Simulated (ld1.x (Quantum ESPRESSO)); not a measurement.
u(r) = r·R(r): atom against pseudo-atom (plutonium (Pu))

Columns: radius, all-electron u(r) and pseudo u(r) of the 6s shell (level -49.66 eV) of plutonium in the configuration [Xe] 4f14 5d10 5f6 6s2 6p6 6d0 7s1.75 7p0.25; LDA (PZ), scalar-relativistic, TM scheme, ld1.x (Quantum ESPRESSO) 7.5.

```json
{"r (bohr)": "0.205", "all-electron": "-0.3137", "pseudo": "-0.0793"}
{"r (bohr)": "0.410", "all-electron": "0.3299", "pseudo": "-0.1846"}
{"r (bohr)": "0.615", "all-electron": "0.4352", "pseudo": "-0.3449"}
{"r (bohr)": "0.820", "all-electron": "-0.2646", "pseudo": "-0.5757"}
{"r (bohr)": "1.025", "all-electron": "-0.8093", "pseudo": "-0.8320"}
{"r (bohr)": "1.230", "all-electron": "-1.0114", "pseudo": "-0.9930"}
{"r (bohr)": "1.435", "all-electron": "-0.9808", "pseudo": "-0.9780"}
{"r (bohr)": "1.640", "all-electron": "-0.8429", "pseudo": "-0.8429"}
{"r (bohr)": "1.845", "all-electron": "-0.6761", "pseudo": "-0.6761"}
{"r (bohr)": "2.050", "all-electron": "-0.5195", "pseudo": "-0.5195"}
{"r (bohr)": "2.255", "all-electron": "-0.3878", "pseudo": "-0.3878"}
{"r (bohr)": "2.460", "all-electron": "-0.2838", "pseudo": "-0.2838"}
{"r (bohr)": "2.665", "all-electron": "-0.2046", "pseudo": "-0.2046"}
{"r (bohr)": "2.870", "all-electron": "-0.1460", "pseudo": "-0.1460"}
{"r (bohr)": "3.075", "all-electron": "-0.1034", "pseudo": "-0.1034"}
{"r (bohr)": "3.280", "all-electron": "-0.0727", "pseudo": "-0.0727"}
{"r (bohr)": "3.485", "all-electron": "-0.0509", "pseudo": "-0.0509"}
{"r (bohr)": "3.690", "all-electron": "-0.0355", "pseudo": "-0.0355"}
{"r (bohr)": "3.895", "all-electron": "-0.0246", "pseudo": "-0.0246"}
{"r (bohr)": "4.100", "all-electron": "-0.0171", "pseudo": "-0.0171"}
{"r (bohr)": "4.305", "all-electron": "-0.0118", "pseudo": "-0.0118"}
{"r (bohr)": "4.510", "all-electron": "-0.0081", "pseudo": "-0.0081"}
{"r (bohr)": "4.715", "all-electron": "-0.0056", "pseudo": "-0.0056"}
{"r (bohr)": "4.920", "all-electron": "-0.0039", "pseudo": "-0.0039"}
{"r (bohr)": "5.125", "all-electron": "-0.0026", "pseudo": "-0.0026"}
{"r (bohr)": "5.330", "all-electron": "-0.0018", "pseudo": "-0.0018"}
```

Q: How many radial nodes do the two functions have?

A: The all-electron 6s function has n − l − 1 = 5 (the table is too coarse to show those close to the nucleus); the pseudo-wave has 0, since the states of the same l below it are removed with the core.

Q: At about which radius was the pseudo-wave matched?

A: 1.70 bohr, where the columns begin to agree (steps of 0.20 bohr).

Q: Is the pseudo-wave norm-conserving?

A: Yes: the TM scheme keeps the norm inside the radius equal to the all-electron one, which fixes the energy derivative of the logarithmic derivative at the level.

Cost: the run behind this needed 3 s of wall time on one thread (processor not recorded).
